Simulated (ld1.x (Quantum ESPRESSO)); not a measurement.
**Ag (Z = 47): PAW pseudisation with PBEsol, fully relativistic reference atom.**

silver, PAW, made with ld1.x (Quantum ESPRESSO) 7.5 (PBEsol, fully relativistic). Core [Kr], reference 4d9 5s2 5p0. Waves: 5s (bound): rcut 1.70, rcutus 2.00 bohr; 5s channel at 0.1 Ry: rcut 1.70, rcutus 2.00 bohr; 5p (bound, empty): rcut 2.55, rcutus 3.05 bohr; 5p channel at 0.2 Ry: rcut 2.55, rcutus 3.05 bohr; 4d (bound): rcut 1.35, rcutus 1.75 bohr; 4d channel at -0.2 Ry: rcut 1.35, rcutus 1.75 bohr. Local part: all-electron potential smoothed inside 2.95 bohr (lloc = -1). Core correction: Bessel-smoothed model core inside 1.70 bohr. Augmentation charge: PSQ, inside the norm-conserving radii.

Open shells are filled in proportion to 2j + 1 (rel_dist='average').

All-electron outer shells of the reference configuration (PBEsol, scalar-relativistic, ld1.x):

| shell | level (eV) | outermost node (bohr) | outermost maximum (bohr) |
| --- | --- | --- | --- |
| 4s | -99.10 | 0.44 | 0.82 |
| 4p | -62.48 | 0.44 | 0.87 |
| 4d | -10.71 | 0.43 | 1.03 |
| 5s | -5.59 | 1.10 | 2.40 |
| 5p | -1.19 | 1.24 | 3.32 |

**Question.** Does the generator finish with these settings?

**Answer.** No. ld1.x (Quantum ESPRESSO) 7.5 stopped with "new_paw_hamiltonian: negative rho": the spherical valence density built from the smooth waves and the augmentation charge turned negative at some radius.

The run behind this lasted 0.71 s of wall time on one thread (processor not recorded).
